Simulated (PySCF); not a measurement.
Magnetic shielding above rings: a mixed set.

Probes without a nucleus sit at each ring's centroid and 1 Å off its mean plane on both sides; NICS is minus the shielding there, NICSzz its component along the normal. Level: GIAO PBE0/pcSseg-1 (PySCF, non-relativistic, gas phase) on the GFN2-xTB geometries, one conformer each. Atom numbers follow the mapped SMILES.

Question: Order these rings by mean NICS(1)zz, lowest (most negative) first (ppm).
A. ring C5–C6–C7–C8 in `[O+:1]#[C:2][CH2:3][O:4][CH:5]1[CH2:6][CH2:7][CH2:8]1` (charge +1)
B. ring C2–C3–N4–C5–P6–C7 in `[CH3:1][c:2]1[cH:3][n:4][cH:5][p:6][c:7]1[CH:8]=[O:9]`
C. ring Si4–C5–C6 in `[OH:1][SiH:2]([OH:3])[SiH:4]1[CH2:5][CH2:6]1`
D. ring P4–C5–C6–S7–C8–C9 in `[PH2:1][CH2:2][CH2:3][P:4]1[CH2:5][CH2:6][S:7][CH2:8][CH2:9]1`
E. ring C4–C5–O6–C7–P8 in `[CH3:1][N:2]([CH3:3])[c:4]1[cH:5][o:6][cH:7][p:8]1`
F. ring C1–C2–C3–N4–C5 in `[cH:1]1[cH:2][cH:3][nH:4][cH:5]1`
G. ring Si5–N6–Si7–N8 in `[CH3:1][O:2][C:3](=[O:4])[SiH:5]1[NH:6][SiH2:7][NH:8]1`

Answer: F (-31.8), B (-26.0), E (-24.0), C (-19.3), G (-0.4), A (2.8), D (4.9).

| SMILES | ring | NICS(0) | NICS(1) | NICS(1)zz | HOMA | rms pucker (Å) | ring atoms with four or more neighbours |
| --- | --- | --- | --- | --- | --- | --- | --- |
| c1cc[nH]c1 | 5-membered ring with N; formal bonds all aromatic | -14.6 | -11.5 | -31.8 | 0.91 | 0.00 | 0 |
| Cc1cncpc1C=O | 6-membered ring with N and P; formal bonds all aromatic | -6.9 | -10.8 | -26.0 | 0.86 | 0.00 | 0 |
| CN(C)c1cocp1 | 5-membered ring with O and P; formal bonds all aromatic | -11.8 | -10.5 | -24.0 | 0.45 | 0.00 | 0 |
| O[SiH](O)[SiH]1CC1 | 3-membered ring with Si; formal bonds all single | -30.8 | -9.2 | -19.3 | – | 0.00 | 3 |
| COC(=O)[SiH]1N[SiH2]N1 | 4-membered ring with 2 N and 2 Si; formal bonds all single | -7.6 | -1.2 | -0.4 | – | 0.03 | 2 |
| [O+]#CCOC1CCC1 | 4-membered carbocycle; formal bonds all single | -1.7 | -1.2 | 2.8 | – | 0.08 | 4 |
| PCCP1CCSCC1 | 6-membered ring with P and S; formal bonds all single | -3.3 | -2.4 | 4.9 | – | 0.32 | 4 |

NICS(0) gives another order. The isotropic NICS(1) gives another order. HOMA uses Krygowski's 1993 parameters; it is left out where a ring has a four-coordinate atom, a triple bond, no multiple bond or a kind of bond without parameters. NICS(1) and NICS(1)zz are means over the two faces.

Timing: 7 timed runs behind this (PBE0/pcSseg-1 NMR shielding; inputs of 10 to 23 atoms) took 5.5 s to 2.3 min of wall time each (median 44 s), on one thread of various Arm Neoverse and Intel Xeon processors (where recorded). Some hosts were shared, so the times are rough.
